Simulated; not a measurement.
The same path of Cl2FHSi + H2 (7 atoms, charge 0, multiplicity 1) was run twice with different band settings. Lost on the way: Si1–F2, H6–H7. Made: Si1–H7, F2–H6.

These are results of an electronic-structure code, RKS PBE0-D4/def2-SVP, not measurements.

Relaxed end points:

```xyz
7
Properties=species:S:1:pos:R:3
Si -0.865 0.413 -0.571
F 0.616 1.014 -0.370
Cl -0.692 -1.407 -1.466
Cl -1.718 0.213 1.268
H -1.645 1.339 -1.412
H 2.046 -0.490 1.060
H 2.257 -1.081 1.491
```

```xyz
7
Properties=species:S:1:pos:R:3
Si -0.666 0.067 0.385
F 2.026 0.579 -0.643
Cl -0.157 -1.470 -0.931
Cl -2.554 -0.333 1.095
H -0.708 1.334 -0.374
H 1.780 -0.216 -1.055
H 0.279 0.037 1.521
```

Common settings: movable images 7; climbing image yes; optimiser quadratic models (default); start path through a guess of the saddle point; force threshold 0.05 eV/Å; iteration limit 60; end points relaxed.

| run | spring |
| --- | --- |
| 1 | 5.0 eV/Å² |
| 2 | 20.0 eV/Å² |

**Question.** What does each run give, and how far can it be trusted?

**Answer.** Run 1: converged after 13 iterations, highest image 2.288 eV above the first end. Neighbouring images differ by up to 1.2 eV, so the band resolves the path poorly. A vibrational analysis at the climbing image gives one clearly imaginary mode, 1052i cm⁻¹: a first-order saddle point.
Run 2: converged after 13 iterations, highest image 2.288 eV above the first end. Neighbouring images differ by up to 1.2 eV, so the band resolves the path poorly. Another band between the same ends (7 images) ends at a top of the same energy, where a vibrational analysis finds 1 clearly imaginary mode.
The orbitals stay closed-shell, which can raise the energy where a bond breaks towards radicals; this wasn't checked here.

Wall-clock times: PBE0-D4/def2-SVP relaxation (2 runs, 7 atoms), 17 s each; PBE0-D4/def2-SVP vibrational analysis, 21 s; PBE0-D4/def2-SVP path search (2 runs, 7 atoms), 60 to 66 s each. They ran on 2 threads of AMD EPYC 9R45 (Zen 5). Launch command: `dft run input.yaml --threads 2 --pin off --max-ram 3072MiB --backend cpu --events-out ev --progress --plain --runs-dir out`. This isn't a like-for-like benchmark. The hosts were shared with other jobs. The program was a development build.
